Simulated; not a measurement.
Total energies of Cu(acnac)(C3H6) (C8H14CuNO) from the program at PBE0-D4/def2-TZVP, gas phase (1 Eh = 27.2114 eV = 2625.5 kJ/mol). The reference geometry is relaxed at PBE-D4/def2-SVP.

| atom | x (Å) | y (Å) | z (Å) |
| --- | --- | --- | --- |
| Cu1 | -0.743 | 0.696 | 0.450 |
| O2 | -0.885 | 0.449 | -1.474 |
| C3 | 0.029 | -0.144 | -2.154 |
| C4 | -0.246 | -0.282 | -3.643 |
| C5 | 1.237 | -0.674 | -1.651 |
| C6 | 1.675 | -0.654 | -0.300 |
| C7 | 3.032 | -1.264 | -0.007 |
| N8 | 0.974 | -0.125 | 0.697 |
| H9 | 0.594 | 0.119 | -4.247 |
| H10 | -0.367 | -1.349 | -3.923 |
| H11 | -1.173 | 0.261 | -3.898 |
| H12 | 1.910 | -1.149 | -2.379 |
| H13 | 3.113 | -2.281 | -0.440 |
| H14 | 3.225 | -1.332 | 1.083 |
| H15 | 3.839 | -0.654 | -0.463 |
| H16 | 1.457 | -0.198 | 1.598 |
| C17 | -2.400 | 1.615 | 1.103 |
| C18 | -1.540 | 1.337 | 2.181 |
| C19 | -1.746 | 0.198 | 3.147 |
| H20 | -3.273 | 0.971 | 0.898 |
| H21 | -2.422 | 2.616 | 0.642 |
| H22 | -0.879 | 2.151 | 2.537 |
| H23 | -0.786 | -0.265 | 3.456 |
| H24 | -2.244 | 0.555 | 4.076 |
| H25 | -2.382 | -0.600 | 2.713 |

| state | geometry | energy (Eh) |
| --- | --- | --- |
| charge 0 singlet | reference | -2083.24029 |
| charge 1 doublet | reference | -2082.97047 |
| charge 1 doublet | relaxed at PBE-D4/def2-SVP | -2082.97573 |
| free Cu atom (doublet) | – | -1640.24417 |
| free O atom (triplet) | – | -75.01860 |
| free C atom (triplet) | – | -37.80537 |
| free N atom (quartet) | – | -54.54382 |
| free H atom (doublet) | – | -0.50104 |

(1) Work out the vertical ionisation energy to the doublet.

(2) How much does the charge 1 doublet relax, and what is the adiabatic ionisation energy?

(3) What is the binding energy per atom against free atoms?

(1) E(charge 1 doublet) − E(charge 0 singlet) = -2082.97047 − (-2083.24029) = 0.26982 Eh = 7.34 eV. For comparison, −ε of the highest occupied level is 5.72 eV at this level, 1.62 eV less.

(2) Relaxation: -2082.97047 − (-2082.97573) = 0.00526 Eh = 0.14 eV. Adiabatic ionisation energy: 0.26456 Eh = 7.20 eV, without zero-point energy. 

(3) Atoms: 1 × (-1640.24417) + 1 × (-75.01860) + 8 × (-37.80537) + 1 × (-54.54382) + 14 × (-0.50104) = -2079.26411 Eh. Binding: -2079.26411 − (-2083.24029) = 3.97618 Eh = 108.20 eV, or 4.33 eV for each of 25 atoms (no zero-point energy, no counterpoise term).

Run times: 3 timed runs behind this (PBE0-D4/def2-TZVP single point; inputs of 25 atoms) took 18 to 48 s of wall time each, on 4 threads of Arm Neoverse V2. Launch command: `dft run in.yaml --threads 4 --pin off --events-out ev --progress --plain --max-ram 6963MiB`. The hosts were shared with other jobs. The program was a development build.
